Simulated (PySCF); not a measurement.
## Radial density of Lr⁵⁸⁺ (lawrencium, charge +58)

UHF, [Kr] 4d9, 2D determinant. Computed with PySCF 2.14 in an even-tempered Gaussian basis (18 s from 8.6 bohr⁻², ratio 2.5; 14 p from 11 bohr⁻², ratio 2.5; 8 d from 11 bohr⁻², ratio 2.5; 4 f from 54 bohr⁻², ratio 2.7; 3 g from 80 bohr⁻², ratio 2.7), with the spin-free X2C one-electron Hamiltonian (Gaussian nucleus).

```
r (bohr)  4πr²ρ (e/bohr)  4πr²(ρα − ρβ)
  0.0116           138.1         0.0044
  0.0195           151.1         0.0498
  0.0328           209.5         0.3799
  0.0552           169.1         1.5542
  0.0929           195.1         1.6574
   0.156           102.5         0.3149
   0.263           93.08         4.9872
   0.442           11.59         0.7210
   0.744         0.03747         0.0029
```

Densities and radii are taken from the X2C orbitals without a picture-change correction, which distorts them close to the nucleus.

Spin-orbit coupling, absent here, splits the open shell strongly.
